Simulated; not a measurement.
F3+, configuration [He] 2s2 2p2.

Calculated with a radial shooting solver on a logarithmic mesh with Libxc functionals: scalar-relativistic Kohn-Sham, SCAN, spin-unpolarised, spherical densities, finite nucleus; meta-GGA in the generalised Kohn-Sham scheme; Fermi nuclear charge, rms radius 2.8976 fm.

Energy parts (Ry):
part                      energy
total                 -190.79529
kinetic                190.82029
electron-nucleus      -427.22535
Hartree                 62.37816
exchange-correlation   -16.76838

Orbitals (lengths in bohr, moments of r in powers of bohr; <r^-3> diverges for s and p1/2; r(max) is where P^2 peaks):
orbital  occ.  eigenvalue (Ry)     <r^4>  <r^-3>  r(max)    <r^2>
1s          2        -54.97550  0.004534       -  0.1143  0.04165
2s          2         -6.82479     1.451       -  0.7169   0.9063
2p          2         -5.35051     1.492   11.89  0.6296   0.8521

The highest occupied level is 2p at -72.797 eV. For comparison, the ionisation energy in NIST's Atomic Spectra Database is 87.18 eV (semi-empirical). In exact Kohn-Sham theory the highest level is minus the ionisation energy, but local and semilocal functionals leave it too shallow, through self-interaction and a potential that decays too fast; potentials with the right tail come closer. The density falls to 0.001 e/bohr^3 at r = 2.25 bohr.

Beside tabulated values, note that spin-unpolarised runs miss the spin-polarisation part of the exchange energy of open shells.

Timing: the run behind this needed 0.06 s of wall time on one thread (processor not recorded).
